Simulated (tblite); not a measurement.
Species: C₅H₁₂Si₃.
SMILES with atom numbers: `[CH3:1][C:2]#[C:3][Si@H:4]1[SiH2:5][C@H:6]([CH3:7])[SiH2:8]1` (hydrogens: H9, H10, H11 on C1; H12 on Si4; H13, H14 on Si5; H15 on C6; H16, H17, H18 on C7; H19, H20 on Si8)

Computed geometry: GFN2-xTB, gas phase.

(1) What internal coordinates does the optimisation give?

## Answers

(1) 
| bond | length (Å) |
| --- | --- |
| C1–C2 | 1.447 |
| C2≡C3 | 1.206 |
| C3–Si4 | 1.845 |
| Si4–Si5, Si4–Si8 | 2.343 |
| Si5–C6, C6–Si8 | 1.944 |
| C6–C7 | 1.525 |
| C1–H9, C1–H10, C1–H11 | 1.090 |
| Si4–H12 | 1.476 |
| Si5–H13, Si8–H19 | 1.470 |
| Si5–H14, Si8–H20 | 1.469 |
| C6–H15 | 1.096 |
| C7–H16, C7–H17, C7–H18 | 1.090 |

Bonds in one row agree within 0.01 Å and their mean is given. A selection of angles:
| angle | degrees |
| --- | --- |
| C1–C2–C3 | 179.7 |
| C2–C3–Si4 | 178.4 |
| C3–Si4–Si5 | 116.1 |
| Si5–Si4–Si8 | 81.4 |
| Si4–Si5–C6 | 87.4 |
| Si5–C6–C7 | 114.4 |
| Si5–C6–Si8 | 103.6 |

Dihedral angles: C3–Si4–Si5–C6 111° (anticlinal); Si4–Si5–C6–C7 130° (anticlinal); Si5–C6–Si8–Si4 -4° (synperiplanar); C3–Si4–Si8–C6 -111° (anticlinal).

The C–C distances run from 1.206 Å (C2≡C3, drawn triple) to 1.525 Å (C6–C7, drawn single), a spread of 0.319 Å. The 3 C–Si bonds span 1.845 Å (C3–Si4, drawn single) to 1.944 Å (Si5–C6, drawn single), a spread of 0.099 Å. The 4-membered ring Si4–Si5–C6–Si8 has internal angles of 81.4° to 103.6° (sum 360°, against 360° for a flat polygon); it is slightly puckered (a soft mode that the optimisation may not have finished), 0.04 Å rms from its mean plane, widest ring torsion 4°. Si5 (SiH2 silicon) has angles from 87.4° to 122.3°. Si4 (SiH silicon) has angles from 81.4° to 119.9°.

Its GFN2-xTB frequencies are all real (lowest 19 cm⁻¹).

Time: 2.1 s wall. Hardware: Arm Neoverse N1, one thread, on a shared host. That covers the optimisation of the geometry.
